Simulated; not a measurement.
System: PbO, charge 0, multiplicity 1. 
Geometry from a B3LYP-D3(BJ)/def2-TZVP optimisation:
```
Pb
O 1 1.9216
```
Charge 0, spin multiplicity 1.

Property: vertical electron affinity (to the doublet state of charge -1; a negative value means that the extra electron is unbound and the number depends on the basis; each state is the SCF solution reached for its spin; for the doublet the Hartree-Fock reference is unstable and T1 is 0.037; for the singlet the Hartree-Fock reference is unstable and T1 is 0.044), in eV. Valence correlation only, unless marked. UHF or UKS for open shells. Spin-orbit coupling is left out. Frozen are the shells of the preceding noble gas and the d and f shells that filled before the atom's block. Past Kr the def2 sets carry scalar-relativistic core potentials. Anions need diffuse functions: def2-D sets add few. 

| level | program | vertical electron affinity (eV) |
|---|---|---|
| SVWN5/def2-TZVPD | unnamed code | [?] |
| PBE/def2-TZVPD | unnamed code | 0.40 |
| B3LYP/def2-TZVPD | unnamed code | 0.52 |
| BHLYP/def2-TZVPD | unnamed code | 0.52 |
| CAM-B3LYP/def2-TZVPD | unnamed code | 0.57 |
| wB97X-V/def2-TZVPD | unnamed code | 0.43 |
| wB97X/def2-TZVPD | unnamed code | 0.44 |
| CCSD/def2-TZVPPD | unnamed code | [?] |

Question: Complete the blanks.

Answer: 
- SVWN5/def2-TZVPD, vertical electron affinity (eV): 0.54
- CCSD/def2-TZVPPD, vertical electron affinity (eV): 0.34
